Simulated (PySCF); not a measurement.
A geometry optimisation on `[SiH3]C#C[SiH2]Br`.

Method: PBE0-D3(BJ)/def2-SVP geometry optimisation, gas phase (PySCF 2.14.0). Start geometry: GFN2-xTB. A driver script takes a list of jobs; this job's settings line and coordinates (Å) are shown.

Input:
```
{"job": {"xc": "PBE0", "basis": "def2-SVP", "d3": "d3bj", "grid": 1, "maxiter": 30, "shake": 0.01, "kind": "geom"}, "charge": 0, "multiplicity": 1}
Si     2.489430     0.217000     0.270100
C      0.641770     0.035340    -0.012820
C     -0.560750    -0.098930    -0.209850
Si    -2.322210    -0.285800    -0.446000
Br    -3.316480     0.249480     1.489270
H      2.709880     1.645420     0.620180
H      2.870210    -0.673270     1.340010
H      3.142680    -0.101400    -1.000790
H     -2.727140    -1.669570    -0.666350
H     -2.876950     0.660800    -1.404790
```

Output:
```
step   0  E = -3231.15670117  max force = 0.027926
step   1  E = -3231.16092629  max force = 0.004924
step   2  E = -3231.16125556  max force = 0.001645
step   3  E = -3231.16129786  max force = 0.000664
step   4  E = -3231.16130508  max force = 0.000775
step   5  E = -3231.16127837  max force = 0.002007
step   6  E = -3231.16126926  max force = 0.001748
step   7  E = -3231.16129777  max force = 0.000555
step   8  E = -3231.16131062  max force = 0.000469
step   9  E = -3231.16132030  max force = 0.000408
optimisation converged
```

Energies in Eh; «max force» is the largest Cartesian gradient component in Eh/bohr.

Q: At which steps does the energy rise by more than 1e-5 Eh?

A: At step 5 (+0.03 mEh).

Q: How much energy does the optimisation release, in kJ/mol?

A: E(step 0) − E(last step) = 0.004619 Eh, which is 12.1 kJ/mol.

Summary of the converged run: final energy -3231.16132 Eh after 9 steps; dipole 1.53 D.

Time: 91 s wall; peak memory 0.51 GiB. Hardware: one thread of an Intel Xeon Platinum 8488C (shared host).
Labels such as C1 count atoms from 1, the log's own numbers from 0.
